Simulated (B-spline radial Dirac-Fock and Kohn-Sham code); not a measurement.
Compton profile of Th⁸⁵⁺

System: Th⁸⁵⁺, 1s2 2s2 2p1.

The run's input, task.json:

```json
{"items": [{
  "Z": 90,
  "q": 85,
  "cfg": [[1, 0, 2], [2, 0, 2], [2, 1, 1]],
  "A": 232,
  "rrms": 5.7848,
  "do": ["scatter"],
  "s": [0.0, 0.05, 0.1, 0.15, 0.2, 0.25, 0.3, 0.35, 0.4, 0.45, 0.5, 0.6, 0.7, 0.8, 0.9, 1.0, 1.1, 1.2, 1.4, 1.6, 1.8, 2.0, 2.5, 3.0, 3.5, 4.0, 5.0, 6.0],
  "pz": [0, 0.1, 0.2, 0.3, 0.4, 0.5, 0.6, 0.8, 1.0, 1.2, 1.4, 1.6, 1.8, 2.0, 2.5, 3.0, 4.0, 5.0, 7.0, 10.0, 15.0, 20.0, 30.0, 40.0, 60.0, 100.0],
  "hv_scatter": [1000, 2000, 5000, 8047.8, 10000, 17479.3, 30000, 50000]
}]}
```

Launch: `python xray_run.py task.json out`

The computed values come from a radial finite-basis atomic code: the impulse approximation on configuration-average Dirac-Fock orbitals. pz is in atomic units of momentum; subshell profiles are per electron, for a selection of subshells; open shells are spread over both j values by their weights.

| pz | J total | J 1s1/2 | J 2s1/2 | J 2p1/2 | J 2p3/2 |
| --- | --- | --- | --- | --- | --- |
| 7 | 0.07485 | 0.00754 | 0.0229 | 0.0126 | 0.0147 |
| 10 | 0.06826 | 0.00744 | 0.0198 | 0.0125 | 0.0145 |
| 15 | 0.05536 | 0.00718 | 0.0140 | 0.0120 | 0.0136 |
| 20 | 0.04284 | 0.00684 | 0.00875 | 0.0110 | 0.0120 |
| 30 | 0.02513 | 0.00600 | 0.00266 | 0.00797 | 0.00772 |
| 40 | 0.01642 | 0.00506 | 0.000925 | 0.00500 | 0.00417 |
| 60 | 0.009223 | 0.00331 | 0.000682 | 0.00166 | 0.00102 |
| 100 | 0.003341 | 0.00127 | 0.000341 | 0.000217 | 7.74e-05 |

Q: What is the peak value J(0), and which subshell contributes most to it?

A: J(0) = 0.08208. The 2s1/2 subshell gives the largest part, 64 %.

Mean momentum ⟨p⟩ by subshell (a.u.): 1s1/2 107, 2s1/2 39.7, 2p1/2 51.2, 2p3/2 42.1.
